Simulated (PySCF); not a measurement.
Gas-phase equilibrium of 1 mol SF6, 1.3 mol O2 at 2000 K and 0.0100 bar, among 22 species (S2O, SO2, SF6, O2, F2, O, S2, SF, SOF2, S6, F, FO, O3, SO, S8, SF2, S, SF3, F2O, SF4, SF5, SO3). Only gases are allowed; each row takes one source of thermochemistry for all species, and Cantera finds the minimum.

Method: PySCF energies plus ideal-gas RRHO corrections (1 bar). S°(298 K) at PBE0/def2-TZVP differs from the NASA 1993 table for SF4 (-5 J/mol/K); whether the harmonic model or the table's entry is off was not settled. † marks an energy on the PBE0/def2-TZVP geometry and frequencies; other levels use their own. MP2 and CCSD(T) freeze the core. Open shells (unrestricted) among the columns below: O2 (multiplicity 3), O (multiplicity 3, electronic degeneracy 9), F (multiplicity 2, electronic degeneracy 6), SO (multiplicity 3), S (multiplicity 3, electronic degeneracy 9); the rest are closed-shell singlets. Spin-orbit splitting is ignored; it lowers the true energy and changes the entropy of O, F, S. MP2 isn't extrapolated to the basis-set limit. CCSD(T) isn't extrapolated to the basis-set limit. The harmonic model lacks anharmonicity and excited electronic states, which grow with temperature; levels with a mode under 35 cm⁻¹ are left out. Warning, large T1 diagnostic: SO2 (CCSD(T)/def2-SVP†).

Molecules larger than those listed are left out. Table species left out: FO2, FS2F (FSSF), SO2F2, S2F2 (SSF2).

With CCSD(T)/def2-SVP† thermochemistry: F 0.76, O 0.011, O2 0.100, SF4 9.8e-11, SOF2 5.9e-5, SO2 0.015, S 0.015, F2 1.3e-6, SO 0.092, SF6 <1e-12, SF2 0.00020.

Q: How far does the composition move with the other sources (HF/def2-TZVP†, M06-2X/def2-TZVP†, MP2/def2-TZVPP†, PBE/def2-SVP, LDA/def2-TZVP†)?

A: 
```json
[
 {"thermochemistry": "CCSD(T)/def2-SVP†", "x F": "0.76", "x O": "0.011", "x O2": "0.100", "x SF4": "9.8e-11", "x SOF2": "5.9e-5", "x SO2": "0.015", "x S": "0.015", "x F2": "1.3e-6", "x SO": "0.092", "x SF6": "<1e-12", "x SF2": "0.00020"},
 {"thermochemistry": "HF/def2-TZVP†", "x F": "0.63", "x O": "0.27", "x O2": "4.8e-7", "x SF4": "<1e-12", "x SOF2": "<1e-12", "x SO2": "3.9e-9", "x S": "0.10", "x F2": "<1e-12", "x SO": "0.00013", "x SF6": "<1e-12", "x SF2": "1.6e-10"},
 {"thermochemistry": "M06-2X/def2-TZVP†", "x F": "0.78", "x O": "0.0016", "x O2": "0.069", "x SF4": "2.9e-6", "x SOF2": "0.045", "x SO2": "0.095", "x S": "1.2e-5", "x F2": "5.9e-6", "x SO": "0.0042", "x SF6": "1.1e-11", "x SF2": "0.0015"},
 {"thermochemistry": "MP2/def2-TZVPP†", "x F": "0.79", "x O": "0.0010", "x O2": "0.063", "x SF4": "3.7e-6", "x SOF2": "0.039", "x SO2": "0.11", "x S": "7.3e-7", "x F2": "2.6e-5", "x SO": "0.00028", "x SF6": "1.8e-10", "x SF2": "0.00013"},
 {"thermochemistry": "PBE/def2-SVP", "x F": "0.69", "x O": "8.0e-5", "x O2": "0.15", "x SF4": "0.00051", "x SOF2": "0.12", "x SO2": "0.0069", "x S": "2.9e-5", "x F2": "0.0013", "x SO": "0.0069", "x SF6": "1.3e-9", "x SF2": "0.029"},
 {"thermochemistry": "LDA/def2-TZVP†", "x F": "0.39", "x O": "4.1e-6", "x O2": "0.27", "x SF4": "0.12", "x SOF2": "0.086", "x SO2": "1.5e-5", "x S": "<1e-12", "x F2": "0.098", "x SO": "9.0e-9", "x SF6": "0.030", "x SF2": "4.5e-5"}
]
```
The most sensitive of these is SF4: it spans a factor of 10^11.1 over these rows; at this temperature one factor of ten is RT ln 10 = 38 kJ/mol.
